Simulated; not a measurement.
Reactions of C₂H₈BNSi (`BN[SiH2]C=C`).

Calculated with an electronic-structure code (gas phase, PBE0-D4/def2-TZVP geometries, no zero-point term in ΔE). CCSD(T)/CBS is the MP2 limit (def2-TZVPP, def2-QZVPP) plus CCSD(T) − MP2 in def2-TZVPP, frozen cores. This one scheme is used for every species. Functionals use def2-TZVPP. For As, Br outer-core shells are correlated without core-valence functions, which leaves a few kJ/mol of doubt a bond. Scalar relativity is left out up to krypton. Each species was taken in one conformer, which may not be the lowest.

```tsv
reaction	CCSD(T)/CBS(def2) (kJ/mol)
`BN[SiH2]C=C` + `F[SiH2]N[SiH3]` → `BN([SiH3])[SiH2]F` + `C=C[SiH2]N`	23
`BN[SiH2]C=C` + `CC(F)Br` → `C=C[SiH2]Br` + `BNC(C)F`	-67
`BN[SiH2]C=C` + `[SiH3][SiH](S)[AsH2]` → `C=C[SiH2][AsH2]` + `BN[SiH]([SiH3])S`	?
`BN[SiH2]C=C` + `[OH][AlH][Cl]` → `BN[SiH2]Cl` + `C=[CH][AlH][OH]`	64
`BN[SiH2]C=C` + `F[SiH](F)[AlH2]` → `C=C[SiH2][SiH](F)F` + `B[NH][AlH2]`	-42
`BN[SiH2]C=C` + `CO[SiH](O)O[SiH2]O` → `BN[SiH2]OC` + `C=C[SiH](O)O[SiH2]O`	18
`BN[SiH2]C=C` + `O[Si](O)(F)[SiH2]F` → `BN[SiH2]F` + `C=C[SiH2][Si](O)(O)F`	?
`BN[SiH2]C=C` + `CCN` → `BCCN` + `C=C[SiH2]N`	145
`BN[SiH2]C=C` + `O[SiH2][SiH3]` → `C=CO[SiH2][SiH3]` + `BN[SiH3]`	?
`BN[SiH2]C=C` + `F[SiH2]O[SiH2]Cl` → `C=C[SiH2]O[SiH2]F` + `BN[SiH2]Cl`	2
```

(1) Fill in the missing values. (An estimate is asked.)

Largest T1 diagnostic: 0.013, for `BN[SiH]([SiH3])S`.

## Answers

(1) Computed: `BN[SiH2]C=C` + `[SiH3][SiH](S)[AsH2]` → `C=C[SiH2][AsH2]` + `BN[SiH]([SiH3])S`: +2.0 kJ/mol; `BN[SiH2]C=C` + `O[Si](O)(F)[SiH2]F` → `BN[SiH2]F` + `C=C[SiH2][Si](O)(O)F`: -23.8 kJ/mol; `BN[SiH2]C=C` + `O[SiH2][SiH3]` → `C=CO[SiH2][SiH3]` + `BN[SiH3]`: +71.7 kJ/mol.

Wall times of runs on species here (5 to 15 atoms): PBE0-D4/def2-TZVPP single point (29 runs), 0.9 to 12 s each on 2 to 4 threads, plus one NVIDIA H100 GPU for 5 of the runs; CCSD(T)/def2-QZVPP single point (3 runs), 13 s to 3.9 min each on 2 to 3 threads, plus one NVIDIA H100 GPU for 2 of the runs. They ran on various AMD EPYC, Arm Neoverse and Intel Xeon processors (where recorded). Some hosts and some GPUs were shared, and the program was a development build.
